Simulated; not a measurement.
Polarisabilities and homonuclear dispersion coefficients (atomic units). Code: a radial shooting solver on a logarithmic mesh with Libxc functionals. Model: scalar-relativistic Kohn-Sham, LDA (Slater exchange, Perdew-Wang correlation), spin-polarised, spherical densities, finite nucleus; open shells are filled with parallel spins first (spin-orbit coupling, left out, can overturn this in heavy ions); Fermi nuclear charge, rms radius of each element as measured or else 0.836 A^(1/3) + 0.57 fm. Response by self-consistent Sternheimer equations with the Hartree and adiabatic LDA kernel, the relativistic mass of each level held fixed and spin-orbit coupling left out. For heavy and open-shell atoms this level of theory can miss by tens of per cent. "Uncoupled" leaves out the induced potential. Quadrupole and octupole values are given only where no p, d or f shell is open.

species	configuration	alpha1 (bohr^3)	alpha1, uncoupled	alpha2 (bohr^5)	alpha3 (bohr^7)	C6	C8	recommended alpha1
Te+	[Kr] 4d10 5s2 5p3	22.23	36.08	-	-	188.3	-	-
Pb	[Hg] 6p2	66.84	94.61	-	-	768.4	-	47 +/- 3
Ar+	[Ne] 3s2 3p5	7.093	11.09	-	-	32.07	-	-
O3+	[He] 2s2 2p1	1.337	2.224	-	-	1.238	-	-
U+	[Rn] 5f3 7s2	77.63	151.7	-	-	-	-	-
Cs3+	[Kr] 4d10 5s2 5p4	8.831	14.92	-	-	54.35	-	-
Al+	[Ne] 3s2	23.31	40.06	125.2	1072	115.9	3795	-
Cu+	[Ar] 3d10	8.170	11.19	72.75	317.5	27.94	603.4	-

Recommended values: Schwerdtfeger and Nagle, table of static dipole polarisabilities (2023 update), measured or computed.

Run times: 8 timed runs behind this took 0.18 to 2 s of wall time each (median 0.79 s), on one thread (processor not recorded).
